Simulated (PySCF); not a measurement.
Choosing a molecule for a target property.

Each SMILES stands for a single optimised conformer of the isolated species, non-relativistic unless stated; the electronic structure was computed with PySCF and density fitting.

Dipoles, sizes and rotational constants follow the conformer. The torsions of the flexible species, by atom-mapped SMILES:
- `[SH:1][CH2:2][C@@H:3]1[CH:4][CH:5]=[CH:6][O:7]1`: S1–C2–C3–C4 -176°, H–S1–C2–C3 -54°
- `[OH:1][CH2:2][C:3]1=[CH:4][CH2:5][CH:6][S:7]1`: O1–C2–C3–C4 -112°, H–O1–C2–C3 -56°

Question: Wanted: isotropic g value below 2.0033 (unrestricted B3LYP/pcH-1, mean-field spin–orbit) and smallest rotational constant below 1.4 GHz (GFN2-xTB), at GFN2-xTB geometries. Which candidate meets both?
A. `C1C([C@@H](S[CH]1)C)=O` [radical]
B. `[CH]1C=CO[C@@H]1CS` [radical]
C. `[CH2]C#CC(F)=C(F)F` [radical]
D. `OCC1=CC[CH]S1` [radical]

Answer: C. Computed values:
| species | isotropic g value | smallest rotational constant |
| --- | --- | --- |
| [CH2]C#CC(F)=C(F)F [radical] | 2.00315 | 0.893 GHz |
| [CH]1C=CO[C@@H]1CS [radical] | 2.00348 | 1.140 GHz |
| OCC1=CC[CH]S1 [radical] | 2.00412 | 1.319 GHz |
| C1C([C@@H](S[CH]1)C)=O [radical] | 2.00474 | 1.507 GHz |

Time and hardware: 4 timed runs behind this (inputs of 10 to 14 atoms) took 32 to 77 s of wall time each, on one thread of Arm Neoverse V1 or Arm Neoverse V2. The hosts were shared with other jobs, which can slow a run.
